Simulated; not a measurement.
Values are calculated unless marked as measured or tabulated.
Valence configurations of neutral uranium (all share [Rn]). Level of theory: Dirac Kohn-Sham, PBE, spin-unpolarised, spherical densities, finite nucleus; open shells fill j = l - 1/2 first; Fermi nuclear charge, rms radius 5.8571 fm (a radial shooting solver on a logarithmic mesh with Libxc functionals). Energies are relative to 5f3 6d1 7s2; eigenvalues in eV.

5f3 6d1 7s2: E (eV) 0.000; e(5f5/2) -3.380; e(6d3/2) -2.524; e(7s1/2) -4.166
5f4 7s2: E (eV) 0.072; e(5f5/2) -0.900; e(7s1/2) -3.800
5f2.5 6d1 7s2 7p0.5: E (eV) 1.424; e(5f5/2) -5.915; e(6d3/2) -3.665; e(7p1/2) -2.003; e(7s1/2) -4.871
5f2 6d2 7s2: E (eV) 1.915; e(5f5/2) -6.330; e(6d3/2) -3.306; e(7s1/2) -4.491
5f4 6d1 7s1: E (eV) 2.114; e(5f5/2) -0.318; e(6d3/2) -1.452; e(7s1/2) -3.536
5f2.5 6d2 7s1 7p0.5: E (eV) 2.753; e(5f5/2) -4.771; e(6d3/2) -2.987; e(7p1/2) -1.749; e(7s1/2) -4.432
5f2 6d1.5 7s2 7p0.5: E (eV) 2.830; e(5f5/2) -7.472; e(6d3/2) -4.089; e(7p1/2) -2.061; e(7s1/2) -5.037
5f2 6d1 7s2 7p1: E (eV) 3.944; e(5f5/2) -8.628; e(6d3/2) -4.863; e(7p1/2) -2.434; e(7s1/2) -5.562
5f5 6d1: E (eV) 5.791; e(5f5/2) -0.177; e(6d3/2) -2.007

NIST lists [Rn] 5f3 6d1 7s2 as the ground configuration; this level of theory agrees among the configurations tried. The energies are those of spherical spin-averaged densities, not of single terms. No valid solution was reached for [Rn] 5f4.5 6d0.5 7s1.

Timing: 10 timed runs behind this (1 unconverged or failed) lasted 0.15 to 1.2 s of wall time each (median 0.16 s), on one thread (processor not recorded).
